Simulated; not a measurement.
Reactions of `C#[C][Ge]([F])([F])[O]C`.

Program: an electronic-structure code. Geometries: PBE0-D4/def2-TZVP. ΔE: electronic, gas phase. CCSD(T)/CBS adds triple-zeta CCSD(T) − MP2 to the extrapolated MP2 energy (def2 sets, frozen cores). This one scheme is used for every species, atoms too. Functionals use def2-TZVPP. Open shells (•) are unrestricted, without spin–orbit coupling. Spin–orbit coupling would lower the free atoms: a little for C, F, O; clearly for Ge. Bonds to Ge, Se are less sure, by a few kJ/mol each and by 10 to 20 or more in all where they break to atoms, as the def2 sets lack core-valence functions. Scalar relativity is left out up to krypton. Each species was taken in one conformer, which may not be the lowest.

| reaction | CCSD(T)/CBS(def2) (kcal/mol) |
| --- | --- |
| `C#[C][Ge]([F])([F])[O]C` + `N=CO` → `C#COC=N` + `C[O][GeH]([F])[F]` | ? |
| `C#[C][Ge]([F])([F])[O]C` + H–F → `C#[C][Ge]([F])([F])[F]` + CH₃OH | -2.5 |
| `C#[C][Ge]([F])([F])[O]C` + H₂Se → `C[O][Ge]([F])([F])[SeH]` + `C#C` | -10.0 |
| `C#[C][Ge]([F])([F])[O]C` + `C=C` → `C#CC=C` + `C[O][GeH]([F])[F]` | 4.7 |
| `C#[C][Ge]([F])([F])[O]C` + CH₃OH → `C[O][Ge]([F])([F])[O]C` + `C#C` | -4.6 |
| `C#[C][Ge]([F])([F])[O]C` → `[F][Ge][F]` + `C#COC` | 43.2 |
| `C#[C][Ge]([F])([F])[O]C` → `C#CF` + `C[O][Ge][F]` | ? |
| `C#[C][Ge]([F])([F])[O]C` + H₂ → `C[O][GeH]([F])[F]` + `C#C` | -1.3 |
| `C#[C][Ge]([F])([F])[O]C` + H–F → `C[O][Ge]([F])([F])[F]` + `C#C` | -7.9 |
| `C#[C][Ge]([F])([F])[O]C` → 3 C• + 2 F• + Ge• + 4 H• + O• | ? |

(1) Fill in the missing values. (Estimate.)

Largest T1 diagnostic: 0.015, for `C[O][Ge][F]`.

Answers

(1) Computed: `C#[C][Ge]([F])([F])[O]C` + `N=CO` → `C#COC=N` + `C[O][GeH]([F])[F]`: +31.1 kcal/mol; `C#[C][Ge]([F])([F])[O]C` → `C#CF` + `C[O][Ge][F]`: +62.0 kcal/mol; `C#[C][Ge]([F])([F])[O]C` → 3 C• + 2 F• + Ge• + 4 H• + O•: +1085.8 kcal/mol.

Wall times of runs on species here (2 to 13 atoms): PBE0-D4/def2-TZVPP single point (19 runs), 0.05 to 24 s each on 2 to 4 threads, plus one NVIDIA H100 GPU for 3 of the runs; PBE0-D4/def2-TZVP vibrational analysis (16 runs), 0.15 s to 3.4 min each on 2 to 4 threads, plus one NVIDIA H100 GPU for 2 of the runs. They ran on various AMD EPYC and Arm Neoverse processors (where recorded). Some hosts and some GPUs were shared, so the times are rough. The program was a development build.
